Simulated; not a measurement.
Results of a calculation; reference values are marked as such.
All-electron atom: At25+ in [Kr] 4d10 4f14. Code: a radial shooting solver on a logarithmic mesh with Libxc functionals. Model: Dirac Kohn-Sham, PBE, spin-unpolarised, spherical densities, point nucleus.

Unscreened Slater integrals over Kohn-Sham orbitals (eV). Large and small components are both included. Empty in this configuration: 5s1/2.

integral          value
F0(4f7/2,4f7/2)  61.841
F2(4f7/2,4f7/2)  31.901
F4(4f7/2,4f7/2)  20.598
F6(4f7/2,4f7/2)  14.997
F0(4f7/2,4f5/2)  62.209
F2(4f7/2,4f5/2)  32.051
F4(4f7/2,4f5/2)  20.685
G2(4f7/2,4f5/2)  31.821
G4(4f7/2,4f5/2)  20.544
G6(4f7/2,4f5/2)  14.958
F0(4f7/2,4d5/2)  60.894
F2(4f7/2,4d5/2)  30.388
F4(4f7/2,4d5/2)  19.720
G1(4f7/2,4d5/2)  33.481
G3(4f7/2,4d5/2)  22.217
G5(4f7/2,4d5/2)  16.060
F0(4f7/2,4d3/2)  61.698
F2(4f7/2,4d3/2)  30.870
G3(4f7/2,4d3/2)  22.668
G5(4f7/2,4d3/2)  16.352
F0(4f7/2,5s1/2)  41.028
G3(4f7/2,5s1/2)  5.0996
F0(4f5/2,4f5/2)  62.587
F2(4f5/2,4f5/2)  32.211
F4(4f5/2,4f5/2)  20.782
F0(4f5/2,4d5/2)  61.235
F2(4f5/2,4d5/2)  30.445
F4(4f5/2,4d5/2)  19.722
G1(4f5/2,4d5/2)  33.286
G3(4f5/2,4d5/2)  22.101
G5(4f5/2,4d5/2)  15.979
F0(4f5/2,4d3/2)  62.055
F2(4f5/2,4d3/2)  30.946
G1(4f5/2,4d3/2)  34.421
G3(4f5/2,4d3/2)  22.745
F0(4f5/2,5s1/2)  41.127
G3(4f5/2,5s1/2)  4.9988
F0(4d5/2,4d5/2)  60.770
F2(4d5/2,4d5/2)  31.026
F4(4d5/2,4d5/2)  20.941
F0(4d5/2,4d3/2)  61.531
F2(4d5/2,4d3/2)  31.336
G2(4d5/2,4d3/2)  31.164
G4(4d5/2,4d3/2)  21.040
F0(4d5/2,5s1/2)  41.004
G2(4d5/2,5s1/2)  4.9520
F0(4d3/2,4d3/2)  62.332
F2(4d3/2,4d3/2)  31.712
F0(4d3/2,5s1/2)  41.212
G2(4d3/2,5s1/2)  4.7072
F0(5s1/2,5s1/2)  34.385

The run behind this took 0.19 s of wall time on one thread (processor not recorded).
